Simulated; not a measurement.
Hs0.75+, configuration [Rn] 5f14 7s(up 0.5, down 0.5) 6d(up 3.25, down 3) (fractional occupations, a model configuration). Calculated with a radial shooting solver on a logarithmic mesh with Libxc functionals: scalar-relativistic Kohn-Sham, PBE, spin-polarised, spherical densities, finite nucleus; Fermi nuclear charge, rms radius 5.97 fm (estimated from 0.836 A^(1/3) + 0.57 fm).

Normalised radial functions P(r) = r R(r), r in bohr:

| r | 6p down | 5f down | 6d up |
|---|---|---|---|
| 0.002584 | 0.0203 | 0.0000 | 0.0002 |
| 0.004143 | 0.0402 | 0.0000 | 0.0008 |
| 0.006589 | 0.0754 | 0.0001 | 0.0025 |
| 0.01056 | 0.1314 | 0.0005 | 0.0080 |
| 0.0168 | 0.1939 | 0.0027 | 0.0235 |
| 0.02693 | 0.2056 | 0.0130 | 0.0617 |
| 0.04284 | 0.0613 | 0.0537 | 0.1288 |
| 0.06867 | -0.2219 | 0.1852 | 0.1797 |
| 0.1092 | -0.2106 | 0.4591 | 0.0713 |
| 0.1751 | 0.3031 | 0.6923 | -0.1988 |
| 0.2785 | 0.1563 | 0.2915 | -0.1312 |
| 0.4465 | -0.5685 | -0.7775 | 0.3231 |
| 0.7101 | 0.2121 | -1.2293 | 0.1156 |
| 1.138 | 1.0547 | -0.7177 | -0.5930 |
| 1.811 | 0.5930 | -0.2008 | -0.7576 |
| 2.903 | 0.1025 | -0.0238 | -0.4354 |
| 4.616 | 0.0046 | -0.0009 | -0.1289 |
| 7.401 | 0.0000 | 0.0000 | -0.0144 |

6p down: eigenvalue -52.807 eV, 4 radial nodes at r = 0.0478, 0.135, 0.304, 0.658 bohr, <r> = 1.29 bohr, 90 % of the charge inside 1.86 bohr. 5f down: eigenvalue -48.601 eV, 1 radial node at r = 0.321 bohr, <r> = 0.801 bohr, 90 % of the charge inside 1.23 bohr. 6d up: eigenvalue -10.811 eV, 3 radial nodes at r = 0.124, 0.320, 0.767 bohr, <r> = 2.03 bohr, 90 % of the charge inside 3.12 bohr.

Cost: the run behind this took 0.5 s of wall time on one thread (processor not recorded).
